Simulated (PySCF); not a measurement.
Ionisation energy of Pu⁵³⁺ by level of theory

Pu⁵³⁺ [Kr] 4d5 (6S) → Pu⁵⁴⁺ [Kr] 4d4 (5D), as a difference of total energies. All numbers are calculated (PySCF 2.14, the spin-free X2C one-electron Hamiltonian (Gaussian nucleus), in an uncontracted even-tempered set (18 s from 7.2 bohr⁻², ratio 2.5; 14 p from 9.3 bohr⁻², ratio 2.5; 8 d from 9.3 bohr⁻², ratio 2.5; 4 f from 42 bohr⁻², ratio 2.7; 3 g from 62 bohr⁻², ratio 2.7)). Correlated levels: outer shells: [Ar] 3d10 frozen; virtual orbitals above 40 to 60 times the deepest correlated orbital energy dropped. The calculations carry no spin-orbit coupling.

```
                method  ionisation energy (eV)
                   UHF                  3185.8
                   LDA                  3185.0
                   PBE                  3185.1
                  PBE0                  3185.8
                r2SCAN                  3186.6
    MP2 (outer shells)                  3185.7
SCS-MP2 (outer shells)                  3185.4
```

Spin-orbit coupling is strong in these open shells (close to jj coupling). The scalar numbers leave it out and a first-order estimate fails, so it can dominate the gap to the real levels.

Breit and QED terms and the two-electron picture change are absent.

For comparison: 3146 ± 5 eV (theoretical estimate listed by NIST; NIST Atomic Spectra Database, ionization energies).
